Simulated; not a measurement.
Program: an electronic-structure code. Geometries: PBE0-D4/def2-TZVP. ΔE: electronic, gas phase. CBS: MP2 limit from def2 TZ/QZ plus the TZ coupled-cluster correction, frozen cores. DFT in def2-TZVPP. B3LYP here is the variant with VWN-RPA as its local correlation; programs differ in this. For Br, Ga outer-core shells are correlated without core-valence functions, which leaves a few kJ/mol of doubt a bond. Scalar relativity is left out up to krypton. Each species was taken in one conformer, which may not be the lowest.

Reaction (formal exchange of groups at a C–O bond): `C[O][Ga]([Br])[O][SiH3]` + `C=C(F)O[SiH3]` → `C=C(F)O[SiH2]C` + `[OH][Ga]([Br])[O][SiH3]`

| level | ΔE (kcal/mol) |
| --- | --- |
| PBE-D4 | -26.3 |
| r2SCAN-D4 | -27.1 |
| B3LYP-D4 | -25.0 |
| r2SCAN | -27.1 |
| MP2/def2-TZVPP | -27.6 |
| SCS-MP2/def2-QZVPP | -26.2 |
| HF/CBS(def2) | -23.1 |
| MP2/CBS(def2) | -28.5 |

Task: What does CCSD(T)/CBS give? (Estimate.)

Result: Computed: -26.8 kcal/mol. The listed levels differ from it by 0.5, -0.3, 1.8, -0.3, -0.8, 0.6, 3.7, -1.7 kcal/mol.

Largest T1 diagnostic among the species: 0.012.

In def2-TZVPP, CCSD(T) changes the Hartree–Fock value by −2.7 kcal/mol (the triples alone add −0.2 kcal/mol) and MP2 changes it by −4.4 kcal/mol.

CCSD(T)/CBS has its own doubt, a few kJ/mol and more with outer-core shells, so smaller differences from it don't rank the levels.

Wall-clock times of runs on species here (9 to 13 atoms): PBE-D4/def2-TZVPP single point (4 runs), 1.8 to 4.4 s each on 2 to 4 threads, plus one NVIDIA H100 GPU for 2 of the runs; PBE0-D4/def2-TZVP vibrational analysis, 56 s on one NVIDIA H100 GPU, with 2 threads. They ran on AMD EPYC 7R13 or Arm Neoverse V2 (where recorded). Some hosts and some GPUs were shared, so the times are rough. The program was a development build.
